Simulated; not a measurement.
The numbers below are computed, except where a source is named.
Problem. Neutral francium: order these configurations by energy. Level of theory: Dirac Kohn-Sham, relativistic LDA (MacDonald-Vosko exchange, VWN5 correlation), spin-unpolarised, spherical densities, finite nucleus; Fermi nuclear charge, rms radius of each element as measured or else 0.836 A^(1/3) + 0.57 fm (a radial shooting solver on a logarithmic mesh with Libxc functionals). Sub-shells are occupied by j as written (lower j first in brackets). [Rn] 5f(5/2: 1, 7/2: 0); [Rn] 6d(3/2: 1, 5/2: 0); [Rn] 7p(1/2: 1, 3/2: 0); [Rn] 7s1.

Solution. From the lowest, in eV above it: [Rn] 7s1 0.000; [Rn] 7p(1/2: 1, 3/2: 0) 1.526; [Rn] 6d(3/2: 1, 5/2: 0) 1.919; [Rn] 5f(5/2: 1, 7/2: 0) 3.260.

Time and hardware: 4 timed runs behind this took 0.25 to 5.6 s of wall time each, on one thread (processor not recorded).
